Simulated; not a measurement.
Species: adamantane-like cage (HGe)3(phenylGe)O6 (charge 0, multiplicity 1).

Calculation: PBE0-D3(BJ)/def2-SVP. No frequencies were computed at this level.

Input:
```yaml
crystal:
  periodic: [false, false, false]
  atoms:
    - { symbol: Ge, position_ang: [-0.273354, -0.279684, -0.278306] }
    - { symbol: Ge, position_ang: [-0.306772, -2.411711, -2.405784] }
    - { symbol: Ge, position_ang: [-2.396539, -0.305103, -2.40373] }
    - { symbol: Ge, position_ang: [-2.400366, -2.403971, -0.303553] }
    - { symbol: O, position_ang: [0.636022, -1.376764, -1.367307] }
    - { symbol: O, position_ang: [-1.349749, 0.638446, -1.373354] }
    - { symbol: O, position_ang: [-1.35202, -1.375158, 0.638504] }
    - { symbol: O, position_ang: [-3.337416, -1.347754, -1.349554] }
    - { symbol: O, position_ang: [-1.361374, -3.350199, -1.357113] }
    - { symbol: O, position_ang: [-1.356027, -1.360306, -3.346313] }
    - { symbol: H, position_ang: [0.529102, -3.277973, -3.270396] }
    - { symbol: H, position_ang: [-3.259258, 0.539954, -3.263454] }
    - { symbol: H, position_ang: [-3.268213, -3.259985, 0.539689] }
    - { symbol: C, position_ang: [0.847671, 0.854752, 0.854012] }
    - { symbol: C, position_ang: [1.362206, 0.348165, 2.037212] }
    - { symbol: C, position_ang: [2.163293, 1.149662, 2.831689] }
    - { symbol: C, position_ang: [2.447027, 2.448982, 2.44389] }
    - { symbol: C, position_ang: [1.928091, 2.951244, 1.261904] }
    - { symbol: C, position_ang: [1.126265, 2.154846, 0.462731] }
    - { symbol: H, position_ang: [1.126773, -0.66616, 2.32693] }
    - { symbol: H, position_ang: [2.566263, 0.760167, 3.754614] }
    - { symbol: H, position_ang: [3.07263, 3.07215, 3.065479] }
    - { symbol: H, position_ang: [2.147508, 3.965041, 0.962096] }
    - { symbol: H, position_ang: [0.708137, 2.531257, -0.460086] }
basis:
  gaussian: { orbitals: def2-svp }
hamiltonian:
  xc: pbe0
  dispersion: d3bj
relax:
  max_steps: 150
```

Output:

```
Functional definition: PBE0
3629 factors; integrals over basis functions are off by at most 3.2e-4 eV
mean field evaluation 1: about -244598.6808 eV, gradient 1.2e2 eV
mean field evaluation 2: about -244570.1303 eV, gradient 1.7e2 eV
mean field evaluation 4: about -244624.1436 eV, gradient 5.7e0 eV
mean field evaluation 8: about -244624.3084 eV, gradient 6.6e-1 eV
mean field evaluation 16: about -244624.3094 eV, gradient 2.3e-4 eV
mean field -244624.30940004 eV, -8989.7775581390 hartree, gradient 4.4e-5 eV, S^2 0.000000; 0 other end points of the search recorded, 0 dependent functions left out
reference -244624.30944657 eV, -8989.7775598491 hartree; 110, 110 occupied and 226, 226 virtual orbitals, 3629 factors
relax step   1: F+E_penalty+E_count = -244625.20260598 eV  Δ(F+E_penalty+E_count) = +0.000e0 eV  max|allowed force component| = 8.771e-1 eV/Å  Δτ_max = 0.0000 Å  (30 SCF iters, accepted)
these checks for a lower state are left out or cut short: starts, cluster_reference, orbital_swaps, neighbouring_geometries, increment
3629 factors; integrals over basis functions are off by at most 3.4e-4 eV
mean field -244624.50867666 eV, -8989.7848814199 hartree, gradient 1.2e-5 eV, S^2 0.000000; 0 other end points of the search recorded, 0 dependent functions left out
reference -244624.50872346 eV, -8989.7848831398 hartree; 110, 110 occupied and 226, 226 virtual orbitals, 3629 factors
relax step   2: F+E_penalty+E_count = -244625.39909230 eV  Δ(F+E_penalty+E_count) = -1.965e-1 eV  max|allowed force component| = 3.154e-1 eV/Å  Δτ_max = 0.0648 Å  (33 SCF iters, accepted)
these checks for a lower state are left out or cut short: starts, cluster_reference, orbital_swaps, neighbouring_geometries, increment
3629 factors; integrals over basis functions are off by at most 3.4e-4 eV
mean field evaluation 32: about -244624.5286 eV, gradient 1.0e-5 eV
mean field -244624.52858953 eV, -8989.7856132043 hartree, gradient 1.0e-5 eV, S^2 0.000000; 0 other end points of the search recorded, 0 dependent functions left out
reference -244624.52863636 eV, -8989.7856149254 hartree; 110, 110 occupied and 226, 226 virtual orbitals, 3629 factors
relax step   3: F+E_penalty+E_count = -244625.41863184 eV  Δ(F+E_penalty+E_count) = -1.954e-2 eV  max|allowed force component| = 5.386e-2 eV/Å  Δτ_max = 0.0191 Å  (35 SCF iters, accepted)
these checks for a lower state are left out or cut short: starts, cluster_reference, orbital_swaps, neighbouring_geometries, increment
3629 factors; integrals over basis functions are off by at most 3.4e-4 eV
mean field -244624.52978595 eV, -8989.7856571718 hartree, gradient 1.0e-5 eV, S^2 0.000000; 0 other end points of the search recorded, 0 dependent functions left out
reference -244624.52983277 eV, -8989.7856588927 hartree; 110, 110 occupied and 226, 226 virtual orbitals, 3629 factors
relax step   4: F+E_penalty+E_count = -244625.41925927 eV  Δ(F+E_penalty+E_count) = -6.274e-4 eV  max|allowed force component| = 1.935e-2 eV/Å  Δτ_max = 0.0137 Å  (35 SCF iters, accepted)
these checks for a lower state are left out or cut short: starts, cluster_reference, orbital_swaps, neighbouring_geometries, increment
3629 factors; integrals over basis functions are off by at most 3.4e-4 eV
mean field -244624.52974605 eV, -8989.7856557057 hartree, gradient 1.2e-5 eV, S^2 0.000000; 0 other end points of the search recorded, 0 dependent functions left out
reference -244624.52979287 eV, -8989.7856574262 hartree; 110, 110 occupied and 226, 226 virtual orbitals, 3629 factors
relax step   5: F+E_penalty+E_count = -244625.41935163 eV  Δ(F+E_penalty+E_count) = -9.236e-5 eV  max|allowed force component| = 5.195e-3 eV/Å  Δτ_max = 0.0074 Å  (26 SCF iters, accepted)
3629 factors; integrals over basis functions are off by at most 3.4e-4 eV
mean field evaluation 64: about -244624.5297 eV, gradient 2.3e-4 eV
mean field -244624.52974605 eV, -8989.7856557056 hartree, gradient 1.2e-5 eV, S^2 0.000000; 1 other end points of the search recorded, 0 dependent functions left out
reference -244624.52979287 eV, -8989.7856574261 hartree; 110, 110 occupied and 226, 226 virtual orbitals, 3629 factors
Total energy: -244625.41939844 eV, -8989.8183498282 hartree
Atom 0 at    -0.244135    -0.290650    -0.270934 Å, force     0.001510     0.003033    -0.000548 eV/Å
Atom 1 at    -0.290655    -2.431292    -2.431419 Å, force     0.001225    -0.002072    -0.001007 eV/Å
Atom 2 at    -2.396566    -0.260385    -2.406659 Å, force     0.001402     0.002205    -0.000068 eV/Å
Atom 3 at    -2.408512    -2.416150    -0.274054 Å, force     0.000596    -0.001180     0.001075 eV/Å
Atom 4 at     0.658329    -1.379963    -1.360910 Å, force     0.000011    -0.000632    -0.000183 eV/Å
Atom 5 at    -1.302816     0.658561    -1.348584 Å, force    -0.002735    -0.000123    -0.000820 eV/Å
Atom 6 at    -1.312013    -1.374933     0.659915 Å, force     0.000571     0.001280     0.000302 eV/Å
Atom 7 at    -3.334797    -1.319554    -1.326969 Å, force     0.000129    -0.000606     0.000067 eV/Å
Atom 8 at    -1.369019    -3.363603    -1.364107 Å, force    -0.001754     0.000275    -0.001063 eV/Å
Atom 9 at    -1.355480    -1.345274    -3.357909 Å, force    -0.000839    -0.000532     0.000476 eV/Å
Atom 10 at     0.565840    -3.314778    -3.319849 Å, force    -0.000760     0.000598     0.000026 eV/Å
Atom 11 at    -3.273216     0.626857    -3.271328 Å, force     0.000032     0.000183     0.000183 eV/Å
Atom 12 at    -3.295494    -3.283802     0.599928 Å, force     0.000146     0.000278    -0.000319 eV/Å
Atom 13 at     0.840490     0.820093     0.832989 Å, force     0.002369    -0.004690     0.005195 eV/Å
Atom 14 at     1.356003     0.328442     2.037952 Å, force     0.000797     0.000779     0.000258 eV/Å
Atom 15 at     2.151881     1.146137     2.837099 Å, force    -0.001593    -0.001770    -0.000756 eV/Å
Atom 16 at     2.429811     2.453493     2.438203 Å, force     0.000973     0.001578     0.002318 eV/Å
Atom 17 at     1.909867     2.948876     1.242833 Å, force    -0.001453    -0.001288    -0.002042 eV/Å
Atom 18 at     1.113452     2.135276     0.439521 Å, force    -0.002220    -0.000365    -0.002859 eV/Å
Atom 19 at     1.129725    -0.692220     2.356783 Å, force     0.000708     0.000242    -0.000497 eV/Å
Atom 20 at     2.554736     0.762248     3.777265 Å, force    -0.000073     0.001942    -0.000083 eV/Å
Atom 21 at     3.054107     3.093129     3.066873 Å, force    -0.000479     0.000283     0.000110 eV/Å
Atom 22 at     2.123141     3.975366     0.935566 Å, force     0.000386    -0.000315     0.001497 eV/Å
Atom 23 at     0.695222     2.524023    -0.492407 Å, force     0.001051     0.000895    -0.001260 eV/Å
Dipole moment:     0.202085     0.219069     0.217866 e Å
```

Cost: about 12 core-minutes (a rough figure).
